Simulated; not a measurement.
```yaml
crystal:
  periodic: [false, false, false]
  atoms:
    - {symbol: C, position_ang: [0.307192, 0.921212, -0.603728]}
    - {symbol: B, position_ang: [-1.186406, 0.460053, 0.098293]}
    - {symbol: B, position_ang: [0.322170, 0.599995, 1.079378]}
    - {symbol: C, position_ang: [-0.307155, -0.921175, 0.603805]}
    - {symbol: B, position_ang: [-0.322215, -0.600024, -1.079384]}
    - {symbol: B, position_ang: [1.186359, -0.460119, -0.098481]}
    - {symbol: H, position_ang: [0.616125, 1.847706, -1.211009]}
    - {symbol: H, position_ang: [-2.357263, 0.914186, 0.195500]}
    - {symbol: H, position_ang: [0.640246, 1.192126, 2.144626]}
    - {symbol: H, position_ang: [-0.616128, -1.847712, 1.211001]}
    - {symbol: H, position_ang: [-0.640244, -1.192193, -2.144656]}
    - {symbol: H, position_ang: [2.357309, -0.914066, -0.195354]}
basis:
  gaussian: {orbitals: "6-31++G**"}
magnetization: {spin_polarized: true, initial_magnetization: 2}
hamiltonian: {xc: {name: PBE0}, dispersion: d4}
scf: {omitted_lower_state_checks: [starts]}
```

```sh
$ dft run in.yaml --threads 4 --pin off --events-out ev --progress --plain --max-ram 8704MiB
```

It prints (some lines left out):

```
Functional definition: PBE0
1466 factors; their error is unknown
mean field evaluation 1: about -4852.6277 eV, gradient 4.8e1 eV
mean field evaluation 2: about -4830.9213 eV, gradient 7.6e1 eV
mean field evaluation 4: about -4865.3080 eV, gradient 1.3e0 eV
mean field evaluation 8: about -4865.3057 eV, gradient 4.9e-2 eV
mean field evaluation 16: about -4865.2412 eV, gradient 2.1e-3 eV
mean field evaluation 32: about -4865.2417 eV, gradient 2.1e-5 eV
mean field -4865.24165317 eV, -178.7943329746 hartree, gradient 9.5e-6 eV, S^2 2.010753; 0 other end points of the search recorded, 0 dependent functions left out
reference -4865.24173595 eV, -178.7943360168 hartree; 20, 18 occupied and 130, 132 virtual orbitals, 1466 factors
Total energy: -4865.47254961 eV, -178.8028182623 hartree
Checks for a lower state left out: starts
```

Run time 12 s (4 threads of Arm Neoverse V2 on a shared host), peak host memory 0.62 GiB.

The 6-31G sets use Cartesian d functions.
